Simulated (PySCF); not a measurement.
PySCF input file for 2-silylpropan-2-ol (C3H10OSi), SMILES CC(C)(O)[SiH3], ωB97X/def2-TZVP. The structure is a stationary point at B3LYP-D3(BJ)/def2-SVP. One conformer was computed; it need not be the lowest.

```python
import numpy as np
from pyscf import gto, scf, dft, lo
from pyscf.data import radii
from pyscf.prop.polarizability import rks as pol

mol = gto.M(
    atom='''
    C    -0.97161984   -0.61225597    1.26286752
    C    -0.38720548    0.02901024   -0.00000000
    C    -0.97161983   -0.61225597   -1.26286752
    O    -0.63836525    1.43983129   -0.00000000
    Si    1.52813135   -0.06927823    0.00000000
    H    -2.07272244   -0.50656496    1.26625357
    H    -0.74341673   -1.68854078    1.32079843
    H    -0.58341913   -0.12204183    2.16859863
    H    -0.74341672   -1.68854080   -1.32079843
    H    -2.07272242   -0.50656496   -1.26625359
    H    -0.58341911   -0.12204184   -2.16859863
    H    -1.59831361    1.57230775   -0.00000001
    H     2.06956782    0.59422833    1.21930525
    H     1.95404860   -1.50221420    0.00000001
    H     2.06956783    0.59422832   -1.21930523
    ''',
    basis='def2-TZVP',
    charge=0,
    spin=0,
    symmetry=True,
    max_memory=1600,
    verbose=4,
)
mf = dft.RKS(mol, xc='wb97x').density_fit(auxbasis='def2-universal-jkfit')
mf.grids.level = 3
mf.conv_tol = 1e-10
mf.max_cycle = 100
mf.kernel()
mf.analyze()

dm = mf.make_rdm1()
dma, dmb = (dm[0], dm[1]) if dm.ndim == 3 else (dm / 2, dm / 2)
S, Zs, sl = mol.intor('int1e_ovlp'), mol.atom_charges(), mol.aoslice_by_atom()[:, 2:]
def atom_sum(d, blocks=sl):
    return np.array([d[p0:p1].sum() for p0, p1 in blocks])
pop = {'Mulliken': (atom_sum(np.diag(dma @ S)), atom_sum(np.diag(dmb @ S)))}
for name, c in (('lowdin', lo.orth_ao(mol, 'lowdin', pre_orth_ao=None)), ('meta_lowdin', lo.orth_ao(mol, 'meta_lowdin'))):
    c = S @ c
    pop[name] = (atom_sum(np.diag(c.T @ dma @ c)), atom_sum(np.diag(c.T @ dmb @ c)))
orbo = mf.mo_coeff[:, mf.mo_occ > 0]
c = S @ lo.vec_lowdin(lo.iao.iao(mol, orbo), S)
ref = lo.iao.reference_mol(mol).aoslice_by_atom()[:, 2:]
pop['IAO'] = (atom_sum(np.diag(c.T @ dma @ c), ref), atom_sum(np.diag(c.T @ dmb @ c), ref))
for name, (a, b) in pop.items():
    print(name, 'charges', (Zs - a - b).round(4), 'spin', (a - b).round(4))
PS, RS = (dma + dmb) @ S, (dma - dmb) @ S
mayer = np.array([[(PS[a:b, c:d] * PS[c:d, a:b].T + RS[a:b, c:d] * RS[c:d, a:b].T).sum() for c, d in sl] for a, b in sl])
c = S @ lo.orth_ao(mol, 'lowdin', pre_orth_ao=None)
wa, wb = c.T @ dma @ c, c.T @ dmb @ c
wiberg = np.array([[2 * (wa[a:b, e:f]**2 + wb[a:b, e:f]**2).sum() for e, f in sl] for a, b in sl])
for i in range(mol.natm):
    for j in range(i):
        if max(mayer[i, j], wiberg[i, j]) > 0.1:
            print(f'bond order {mol.atom_symbol(j)}{j + 1}-{mol.atom_symbol(i)}{i + 1}: Mayer {mayer[i, j]:.3f}, Wiberg (Lowdin) {wiberg[i, j]:.3f}')
# multipoles about the centre of nuclear charge
Zn = np.array([gto.charge(mol.atom_pure_symbol(i)) for i in range(mol.natm)])
O = Zn @ mol.atom_coords() / Zn.sum()
R = mol.atom_coords() - O
with mol.with_common_orig(O):
    r, rr = mol.intor('int1e_r'), mol.intor('int1e_rr').reshape(3, 3, mol.nao, mol.nao)
dip = (Zs @ R - np.einsum('xij,ij->x', r, dma + dmb)) * 2.541746473
q2 = np.einsum('a,ax,ay->xy', Zs, R, R) - np.einsum('xyij,ij->xy', rr, dma + dmb)
quad = (1.5 * q2 - 0.5 * np.trace(q2) * np.eye(3)) * 1.3450342
print('dipole / D', dip.round(4), 'traceless quadrupole (Buckingham) / D A', quad.round(4))
# charges fitted to the electrostatic potential on shells of 1.4 to 2.0 van der Waals radii
rv = radii.VDW[Zn]
leb = dft.LebedevGrid.MakeAngularGrid(50)[:, :3]
pts = np.vstack([p for s in (1.4, 1.6, 1.8, 2.0) for i in range(mol.natm) for p in [mol.atom_coord(i) + s * rv[i] * leb]
                 for p in [p[(np.linalg.norm(p[:, None] - mol.atom_coords(), axis=2) >= s * rv - 1e-6).all(1)]]])
A = 1 / np.linalg.norm(pts[:, None] - mol.atom_coords(), axis=2)
V = A @ Zs - np.hstack([np.einsum('gij,ij->g', mol.intor('int1e_grids', grids=p), dma + dmb) for p in np.array_split(pts, 40)])
n = mol.natm
esp = np.linalg.solve(np.block([[A.T @ A, np.ones((n, 1))], [np.ones((1, n)), np.zeros((1, 1))]]), np.r_[A.T @ V, mol.charge])[:n]
print('ESP charges', esp.round(4))
p = pol.Polarizability(mf)
p.max_cycle_cphf = 60
try:
    alpha = p.polarizability()
except RuntimeError as err:
    print('polarisability failed:', err)
```

Program output:

```
PySCF version 2.14.0

[INPUT] verbose = 4
[INPUT] num. atoms = 15
[INPUT] num. electrons = 50
[INPUT] charge = 0
[INPUT] spin (= nelec alpha-beta = 2S) = 0
[INPUT] symmetry True subgroup None
[INPUT] Mole.unit = angstrom
[INPUT] Symbol           X                Y                Z      unit          X                Y                Z       unit  Magmom
[INPUT]  1 C     -0.971619840000  -0.612255970000   1.262867520000 AA   -1.836095394794  -1.156996101430   2.386473744409 Bohr   0.0
[INPUT]  2 C     -0.387205480000   0.029010240000   0.000000000000 AA   -0.731712311131   0.054821408408   0.000000000000 Bohr   0.0
[INPUT]  3 C     -0.971619830000  -0.612255970000  -1.262867520000 AA   -1.836095375896  -1.156996101430  -2.386473744409 Bohr   0.0
[INPUT]  4 O     -0.638365250000   1.439831290000   0.000000000000 AA   -1.206335489940   2.720886803679   0.000000000000 Bohr   0.0
[INPUT]  5 Si     1.528131350000  -0.069278230000   0.000000000000 AA    2.887749733862  -0.130916881095   0.000000000000 Bohr   0.0
[INPUT]  6 H     -2.072722440000  -0.506564960000   1.266253570000 AA   -3.916877743840  -0.957269038701   2.392872451553 Bohr   0.0
[INPUT]  7 H     -0.743416730000  -1.688540780000   1.320798430000 AA   -1.404854016120  -3.190879624359   2.495947298456 Bohr   0.0
[INPUT]  8 H     -0.583419130000  -0.122041830000   2.168598630000 AA   -1.102502371532  -0.230625634441   4.098057484807 Bohr   0.0
[INPUT]  9 H     -0.743416720000  -1.688540800000  -1.320798430000 AA   -1.404853997222  -3.190879662154  -2.495947298456 Bohr   0.0
[INPUT] 10 H     -2.072722420000  -0.506564960000  -1.266253590000 AA   -3.916877706046  -0.957269038701  -2.392872489347 Bohr   0.0
[INPUT] 11 H     -0.583419110000  -0.122041840000  -2.168598630000 AA   -1.102502333737  -0.230625653338  -4.098057484807 Bohr   0.0
[INPUT] 12 H     -1.598313610000   1.572307750000  -0.000000010000 AA   -3.020374984065   2.971231031031  -0.000000018897 Bohr   0.0
[...]
MO #211 (A" #87), energy= 6.56174303309049 occ= 0
MO #212 (A' #125), energy= 6.68082406960263 occ= 0
MO #213 (A' #126), energy= 6.82672563487442 occ= 0
MO #214 (A" #88), energy= 6.92982554659001 occ= 0
MO #215 (A' #127), energy= 7.08939495197014 occ= 0
MO #216 (A' #128), energy= 7.25576848834947 occ= 0
MO #217 (A' #129), energy= 11.2117069614697 occ= 0
MO #218 (A' #130), energy= 22.3800449643218 occ= 0
MO #219 (A" #89), energy= 22.3994492188721 occ= 0
MO #220 (A' #131), energy= 22.5481865955836 occ= 0
MO #221 (A' #132), energy= 44.0065509989192 occ= 0
 ** Mulliken pop on meta-lowdin orthogonal AOs  **
 ** Mulliken pop  **
pop of  0 C 1s            1.99991
pop of  0 C 2s            1.03175
pop of  0 C 3s            0.00177
pop of  0 C 4s            0.00078
pop of  0 C 5s            0.00003
pop of  0 C 2px           1.10691
pop of  0 C 2py           1.11179
pop of  0 C 2pz           1.07069
pop of  0 C 3px           0.00196
pop of  0 C 3py           0.00276
pop of  0 C 3pz           0.00231
pop of  0 C 4px           0.00050
pop of  0 C 4py           0.00020
pop of  0 C 4pz           0.00029
pop of  0 C 3dxy          0.00049
pop of  0 C 3dyz          0.00095
pop of  0 C 3dz^2         0.00115
pop of  0 C 3dxz          0.00074
pop of  0 C 3dx2-y2       0.00155
pop of  0 C 4dxy          0.00004
pop of  0 C 4dyz          0.00020
pop of  0 C 4dz^2         0.00031
pop of  0 C 4dxz          0.00011
pop of  0 C 4dx2-y2       0.00044
pop of  0 C 4f-3          0.00026
pop of  0 C 4f-2          0.00003
pop of  0 C 4f-1          0.00068
pop of  0 C 4f+0          0.00003
pop of  0 C 4f+1          0.00045
pop of  0 C 4f+2          0.00004
pop of  0 C 4f+3          0.00046
pop of  1 C 1s            1.99992
pop of  1 C 2s            0.99041
pop of  1 C 3s            0.00179
pop of  1 C 4s            0.00151
pop of  1 C 5s            0.00018
pop of  1 C 2px           1.16173
pop of  1 C 2py           0.77210
pop of  1 C 2pz           0.99970
pop of  1 C 3px           0.00099
pop of  1 C 3py           0.00387
pop of  1 C 3pz           0.00231
pop of  1 C 4px           0.00188
pop of  1 C 4py           0.00031
pop of  1 C 4pz           0.00007
pop of  1 C 3dxy          0.00136
pop of  1 C 3dyz          0.00340
pop of  1 C 3dz^2         0.00159
pop of  1 C 3dxz          0.00049
pop of  1 C 3dx2-y2       0.00390
pop of  1 C 4dxy          0.00019
pop of  1 C 4dyz          0.00012
pop of  1 C 4dz^2         0.00026
pop of  1 C 4dxz          0.00039
pop of  1 C 4dx2-y2       0.00049
pop of  1 C 4f-3          0.00017
pop of  1 C 4f-2          0.00005
pop of  1 C 4f-1          0.00058
pop of  1 C 4f+0          0.00006
pop of  1 C 4f+1          0.00035
pop of  1 C 4f+2          0.00010
pop of  1 C 4f+3          0.00038
pop of  2 C 1s            1.99991
pop of  2 C 2s            1.03175
pop of  2 C 3s            0.00177
pop of  2 C 4s            0.00078
pop of  2 C 5s            0.00003
pop of  2 C 2px           1.10691
pop of  2 C 2py           1.11179
pop of  2 C 2pz           1.07069
pop of  2 C 3px           0.00196
pop of  2 C 3py           0.00276
pop of  2 C 3pz           0.00231
pop of  2 C 4px           0.00050
pop of  2 C 4py           0.00020
pop of  2 C 4pz           0.00029
pop of  2 C 3dxy          0.00049
pop of  2 C 3dyz          0.00095
pop of  2 C 3dz^2         0.00115
pop of  2 C 3dxz          0.00074
pop of  2 C 3dx2-y2       0.00155
pop of  2 C 4dxy          0.00004
pop of  2 C 4dyz          0.00020
pop of  2 C 4dz^2         0.00031
pop of  2 C 4dxz          0.00011
pop of  2 C 4dx2-y2       0.00044
pop of  2 C 4f-3          0.00026
pop of  2 C 4f-2          0.00003
pop of  2 C 4f-1          0.00068
pop of  2 C 4f+0          0.00003
pop of  2 C 4f+1          0.00045
pop of  2 C 4f+2          0.00004
pop of  2 C 4f+3          0.00046
pop of  3 O 1s            1.99995
pop of  3 O 2s            1.64030
pop of  3 O 3s            0.00565
pop of  3 O 4s            0.00060
pop of  3 O 5s            0.00005
pop of  3 O 2px           1.48221
pop of  3 O 2py           1.44769
pop of  3 O 2pz           1.94717
pop of  3 O 3px           0.00405
pop of  3 O 3py           0.00457
pop of  3 O 3pz           0.00801
pop of  3 O 4px           0.00036
pop of  3 O 4py           0.00008
pop of  3 O 4pz           0.00019
pop of  3 O 3dxy          0.00120
pop of  3 O 3dyz          0.00090
pop of  3 O 3dz^2         0.00301
pop of  3 O 3dxz          0.00096
pop of  3 O 3dx2-y2       0.00446
pop of  3 O 4dxy          0.00008
pop of  3 O 4dyz          0.00006
pop of  3 O 4dz^2         0.00027
pop of  3 O 4dxz          0.00006
pop of  3 O 4dx2-y2       0.00011
pop of  3 O 4f-3          0.00014
pop of  3 O 4f-2          0.00002
pop of  3 O 4f-1          0.00013
pop of  3 O 4f+0          0.00014
pop of  3 O 4f+1          0.00027
pop of  3 O 4f+2          0.00000
pop of  3 O 4f+3          0.00022
pop of  4 Si 1s           1.99999
pop of  4 Si 2s           1.99969
pop of  4 Si 3s           1.06707
pop of  4 Si 4s           0.00297
pop of  4 Si 5s           0.00019
pop of  4 Si 2px          1.99985
pop of  4 Si 2py          1.99985
pop of  4 Si 2pz          1.99985
pop of  4 Si 3px          0.69596
pop of  4 Si 3py          0.81768
pop of  4 Si 3pz          0.83459
pop of  4 Si 4px          0.00958
pop of  4 Si 4py          0.00923
pop of  4 Si 4pz          0.00737
pop of  4 Si 5px          0.00100
pop of  4 Si 5py          0.00055
pop of  4 Si 5pz          0.00062
pop of  4 Si 6px          0.00007
pop of  4 Si 6py          0.00005
pop of  4 Si 6pz          0.00005
pop of  4 Si 3dxy         0.00204
pop of  4 Si 3dyz         0.00605
pop of  4 Si 3dz^2        0.00795
pop of  4 Si 3dxz         0.00337
pop of  4 Si 3dx2-y2      0.00955
pop of  4 Si 4dxy         0.00188
pop of  4 Si 4dyz         0.00134
pop of  4 Si 4dz^2        0.00134
pop of  4 Si 4dxz         0.00216
pop of  4 Si 4dx2-y2      0.00148
pop of  4 Si 4f-3         0.00029
pop of  4 Si 4f-2         0.00025
pop of  4 Si 4f-1         0.00076
pop of  4 Si 4f+0         0.00003
pop of  4 Si 4f+1         0.00047
pop of  4 Si 4f+2         0.00011
pop of  4 Si 4f+3         0.00073
pop of  5 H 1s            0.89609
pop of  5 H 2s            0.00336
pop of  5 H 3s            0.00201
pop of  5 H 2px           0.00080
pop of  5 H 2py           0.00003
pop of  5 H 2pz           0.00004
pop of  6 H 1s            0.88253
pop of  6 H 2s            0.00328
pop of  6 H 3s            0.00211
pop of  6 H 2px           0.00006
pop of  6 H 2py           0.00084
pop of  6 H 2pz           0.00004
pop of  7 H 1s            0.87871
pop of  7 H 2s            0.00403
pop of  7 H 3s            0.00225
pop of  7 H 2px           0.00010
pop of  7 H 2py           0.00020
pop of  7 H 2pz           0.00058
pop of  8 H 1s            0.88253
pop of  8 H 2s            0.00328
pop of  8 H 3s            0.00211
pop of  8 H 2px           0.00006
pop of  8 H 2py           0.00084
pop of  8 H 2pz           0.00004
pop of  9 H 1s            0.89609
pop of  9 H 2s            0.00336
pop of  9 H 3s            0.00201
pop of  9 H 2px           0.00080
pop of  9 H 2py           0.00003
pop of  9 H 2pz           0.00004
pop of  10 H 1s           0.87871
pop of  10 H 2s           0.00403
pop of  10 H 3s           0.00225
pop of  10 H 2px          0.00010
pop of  10 H 2py          0.00020
pop of  10 H 2pz          0.00058
pop of  11 H 1s           0.65691
pop of  11 H 2s           0.00698
pop of  11 H 3s           0.00577
pop of  11 H 2px          0.00080
pop of  11 H 2py          0.00090
pop of  11 H 2pz          0.00212
pop of  12 H 1s           1.08901
pop of  12 H 2s           0.00261
pop of  12 H 3s           0.00046
pop of  12 H 2px          0.00051
pop of  12 H 2py          0.00091
pop of  12 H 2pz          0.00271
pop of  13 H 1s           1.10427
pop of  13 H 2s           0.00203
pop of  13 H 3s           0.00073
pop of  13 H 2px          0.00035
pop of  13 H 2py          0.00382
pop of  13 H 2pz          0.00003
pop of  14 H 1s           1.08901
pop of  14 H 2s           0.00261
pop of  14 H 3s           0.00046
pop of  14 H 2px          0.00051
pop of  14 H 2py          0.00091
pop of  14 H 2pz          0.00271
 [note: PySCF takes these on meta-Lowdin orbitals]
 ** Mulliken atomic charges  **
charge of    0C =     -0.33959
charge of    1C =      0.04938
charge of    2C =     -0.33959
charge of    3O =     -0.55292
charge of    4Si =      0.51397
charge of    5H =      0.09767
charge of    6H =      0.11113
charge of    7H =      0.11414
charge of    8H =      0.11113
charge of    9H =      0.09767
charge of   10H =      0.11414
charge of   11H =      0.32651
charge of   12H =     -0.09620
charge of   13H =     -0.11124
charge of   14H =     -0.09620
Dipole moment(X, Y, Z, Debye): -1.65575, -1.06814, -0.00000
Mulliken charges [-0.3911  0.0814 -0.3911 -0.4564  0.2428  0.1049  0.1232  0.1412  0.1232
  0.1049  0.1412  0.3021 -0.0367 -0.0529 -0.0367] spin [0. 0. 0. 0. 0. 0. 0. 0. 0. 0. 0. 0. 0. 0. 0.]
lowdin charges [-0.2948 -0.5358 -0.2948 -0.007   0.3247  0.1191  0.1278  0.1275  0.1278
  0.1191  0.1275  0.1704 -0.0355 -0.0406 -0.0355] spin [0. 0. 0. 0. 0. 0. 0. 0. 0. 0. 0. 0. 0. 0. 0.]
meta_lowdin charges [-0.3396  0.0494 -0.3396 -0.5529  0.514   0.0977  0.1111  0.1141  0.1111
  0.0977  0.1141  0.3265 -0.0962 -0.1112 -0.0962] spin [0. 0. 0. 0. 0. 0. 0. 0. 0. 0. 0. 0. 0. 0. 0.]
IAO charges [-0.4198 -0.008  -0.4198 -0.5694  0.6569  0.1251  0.1388  0.1434  0.1388
  0.1251  0.1434  0.344  -0.1264 -0.1456 -0.1264] spin [0. 0. 0. 0. 0. 0. 0. 0. 0. 0. 0. 0. 0. 0. 0.]
bond order C1-C2: Mayer 0.969, Wiberg (Lowdin) 1.225
bond order C1-C3: Mayer -0.027, Wiberg (Lowdin) 0.149
bond order C2-C3: Mayer 0.969, Wiberg (Lowdin) 1.225
bond order C1-O4: Mayer 0.022, Wiberg (Lowdin) 0.118
bond order C2-O4: Mayer 0.939, Wiberg (Lowdin) 1.474
bond order C3-O4: Mayer 0.022, Wiberg (Lowdin) 0.118
bond order C1-Si5: Mayer 0.017, Wiberg (Lowdin) 0.150
bond order C2-Si5: Mayer 0.916, Wiberg (Lowdin) 0.993
bond order C3-Si5: Mayer 0.017, Wiberg (Lowdin) 0.150
bond order O4-Si5: Mayer 0.020, Wiberg (Lowdin) 0.142
bond order C1-H6: Mayer 0.962, Wiberg (Lowdin) 0.892
bond order C1-H7: Mayer 0.969, Wiberg (Lowdin) 0.896
bond order C1-H8: Mayer 0.978, Wiberg (Lowdin) 0.898
bond order C3-H9: Mayer 0.969, Wiberg (Lowdin) 0.896
bond order C3-H10: Mayer 0.962, Wiberg (Lowdin) 0.892
bond order C3-H11: Mayer 0.978, Wiberg (Lowdin) 0.898
bond order O4-H12: Mayer 0.888, Wiberg (Lowdin) 1.012
bond order Si5-H13: Mayer 0.961, Wiberg (Lowdin) 0.951
bond order Si5-H14: Mayer 0.948, Wiberg (Lowdin) 0.948
bond order Si5-H15: Mayer 0.961, Wiberg (Lowdin) 0.951
dipole / D [-1.6557 -1.0681 -0.    ] traceless quadrupole (Buckingham) / D A [[ 3.6756 -2.1545  0.    ]
 [-2.1545 -3.2924  0.    ]
 [ 0.      0.     -0.3832]]
ESP charges [-0.7272  0.606  -0.7272 -0.6666  0.1491  0.1727  0.194   0.186   0.194
  0.1727  0.186   0.4121 -0.0393 -0.0727 -0.0393]
Isotropic polarizability 68.8415938982
Polarizability anisotropy 9.16541824861
```

The run converged.
